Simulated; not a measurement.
Two structures of CH₁₀OSi₂, singlet, reached by relaxing down either side of one saddle point (PBE0-D4/def2-TZVP). Energies are electronic, without zero-point energy. Computed with an electronic-structure code (basis: def2-TZVPP and def2-QZVPP); correlated methods freeze the cores. Extrapolation: Hartree–Fock as exp(−7.88 √X), correlation as X^−2.97. First:

| atom | x (Å) | y (Å) | z (Å) |
| --- | --- | --- | --- |
| Si1 | -1.7264 | -0.2642 | 0.2651 |
| C2 | -0.7504 | -1.4675 | 1.3077 |
| H3 | -1.7323 | -0.6676 | -1.1685 |
| H4 | -3.1448 | -0.2074 | 0.7183 |
| H5 | -1.1699 | 1.1130 | 0.3599 |
| H6 | 1.0375 | -0.3558 | -1.9584 |
| O7 | 1.3160 | -0.1165 | -1.0735 |
| Si8 | 1.8350 | 1.4312 | -0.8234 |
| H9 | -1.1800 | -2.4699 | 1.2476 |
| H10 | -0.7522 | -1.1608 | 2.3560 |
| H11 | 0.2822 | -1.5091 | 0.9573 |
| H12 | 3.1547 | 1.6688 | -1.4695 |
| H13 | 0.8685 | 2.4250 | -1.3623 |
| H14 | 1.9623 | 1.5811 | 0.6440 |

Second:

```csv
atom,x (Å),y (Å),z (Å)
Si1,-1.3001,1.4441,0.5391
C2,-0.0130,-2.6290,0.5882
H3,-2.2247,1.9920,-0.4883
H4,-1.9029,0.2441,1.1667
H5,-1.0576,2.4816,1.5752
H6,0.3225,-1.6259,0.3280
O7,0.1135,1.0044,-0.1542
Si8,1.3317,1.4084,-1.1659
H9,-0.9447,-2.8465,0.0660
H10,-0.1790,-2.6891,1.6637
H11,0.7442,-3.3567,0.2970
H12,2.1354,0.1903,-1.4292
H13,0.7839,1.9340,-2.4443
H14,2.1907,2.4483,-0.5419
```

**Question.** Which bonds change from the first to the second?

**Answer.** CH₆Si ([CH3][SiH3]) + SiH₄O ([OH][SiH3]) → Si₂H₆O ([SiH3][O][SiH3]) + CH₄; bonds formed: Si1–O7, C2–H6; bonds broken: Si1–C2, H6–O7.

**Question.** Give the saddle point's structure and its height above each. (To be estimated.)

**Answer.** By the calculation: 47.80 kcal/mol above the first and 72.96 kcal/mol above the second (CCSD(T) at an estimated basis limit (MP2 extrapolated from triple and quadruple zeta, plus CCSD(T) − MP2 in triple zeta)).
Si1  (-1.073, 0.331, 0.694)
C2  (-0.418, -1.718, 0.585)
H3  (-1.572, 1.083, -0.492)
H4  (-2.356, -0.314, 1.145)
H5  (-0.704, 1.117, 1.896)
H6  (0.356, -0.696, 0.192)
O7  (0.735, 0.474, 0.026)
Si8  (1.427, 1.319, -1.207)
H9  (-1.216, -2.104, -0.047)
H10  (-0.615, -1.949, 1.631)
H11  (0.500, -2.264, 0.315)
H12  (2.755, 0.719, -1.501)
H13  (0.585, 1.261, -2.432)
H14  (1.596, 2.740, -0.805)
(Å)

T1 diagnostic: at most 0.012.

Labels in which every atom is bracketed show which atoms are joined, not bond orders.

For scale, one of the runs: CCSD(T)/def2-TZVPP, 286 basis functions, launched by `dft run in.yaml --threads 8 --pin off --events-out ev --progress --plain --max-ram 19148MiB`. Time: 120 s of wall clock on 8 CPU threads of an Arm Neoverse V1; the host was shared. Peak host memory: 8.3 GiB.
